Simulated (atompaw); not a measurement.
**Logarithmic derivatives: Sn (Z = 50), PAW (atompaw)**

- Element: Sn (Z = 50)
- Generator: atompaw 4.2.0.5
- Type: PAW
- Functional: LDA (PW92)
- Relativity: scalar-relativistic
- Frozen core: [Kr]
- Valence charge: 14
- Reference configuration: 4d10 5s2 5p2
- Partial waves: 5s (bound): rc 2.25 bohr; 5s channel at 0.3 Ry: rc 1.55 bohr; 5p (bound): rc 2.25 bohr; 5p channel at 0.15 Ry: rc 2.25 bohr; 4d (bound): rc 2.25 bohr; 4d channel at 0.1 Ry: rc 1.75 bohr
- Local potential: troulliermartins scheme with l = 3 at 0 Ry, radius 1.85 bohr
- Core correction: smooth core density matched at 2.10 bohr
- Augmentation charge: sinc compensation charge, radius 1.65 bohr; PAW radius 2.25 bohr; waves and projectors: custom rrkj gramschmidtortho

The phase is arctan(r·u′/u) with u = r·R(r), unwrapped; energies in Ry, scanned from -4 to 5 Ry. A pole is an energy at which the radial function vanishes at the test radius. The pseudo phase is shifted by a multiple of π to meet the all-electron one at the reference energy, and phase errors are pseudo minus all-electron; the curves can meet again beyond the range given. Levels narrower than the energy grid can be missing from the lists of poles.

| channel | radius (bohr) | reference energy (Ry) | poles, all-electron | poles, pseudo | unbroken range about the reference energy with phases within 0.05 rad | phase error 1 Ry above the reference energy (rad) |
| --- | --- | --- | --- | --- | --- | --- |
| s | 2.26 | -0.79 | 1.81 | -2.62, 1.81 | above -2.5 | +0.000 |
| p | 2.26 | -0.28 | 3.39 | -2.02, 3.37 | above -2.0 | +0.000 |
| d | 2.26 | -1.90 | -1.71 | -1.72, 3.36 | below 1.2 | -0.002 |

Note: ghost states, extra bound levels that the all-electron valence spectrum of the same l lacks: s at -35.7 eV, p at -27.3 eV. A true bound ghost makes a file unfit for plane-wave use.

Phases in the p channel:

```tsv
E (Ry)	all-electron	pseudo
-4.00	1.323	4.462
-3.52	1.302	4.440
-3.04	1.274	4.413
-2.56	1.238	4.376
-2.08	1.187	4.315
-1.60	1.110	1.111
-1.12	0.983	0.983
-0.64	0.737	0.737
-0.16	0.204	0.204
0.32	-0.575	-0.575
0.80	-1.049	-1.049
1.28	-1.271	-1.271
1.76	-1.390	-1.390
2.24	-1.464	-1.465
2.72	-1.517	-1.517
3.20	-1.557	-1.558
3.68	-1.591	-1.592
4.16	-1.621	-1.623
4.64	-1.649	-1.654
```

Run time: the atompaw run behind this needed 2.3 s of wall time on one thread (processor not recorded).
